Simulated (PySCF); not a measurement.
The PySCF input:
```python
from pyscf import gto, scf, dft

mol = gto.M(
    atom='''
F    -1.133305   -0.976862    0.029427
C    -0.358184    0.026604    0.000082
F    -0.976565    1.133574   -0.028942
Cl    1.243408   -0.092355   -0.000286
''',
    basis='pcseg-1',
    charge=2,
    spin=1,
    verbose=4,
)

mf = dft.UKS(mol)
mf.xc = 'tpss'
mf.kernel()
mf.analyze()
```

Give the total energy at the level TPSS/pcseg-1 run with PySCF.

-696.8167 Eh

Predict the HOMO energy from TPSS/pcseg-1.

-25.92 eV

What nuclear repulsion energy does TPSS/pcseg-1 give?

162.7647 Eh

Predict the number of basis functions from TPSS/pcseg-1.

60

What <S^2> does TPSS/pcseg-1 give?

0.753

These values belong to the state on which the SCF converged, which isn't shown to be the lowest.
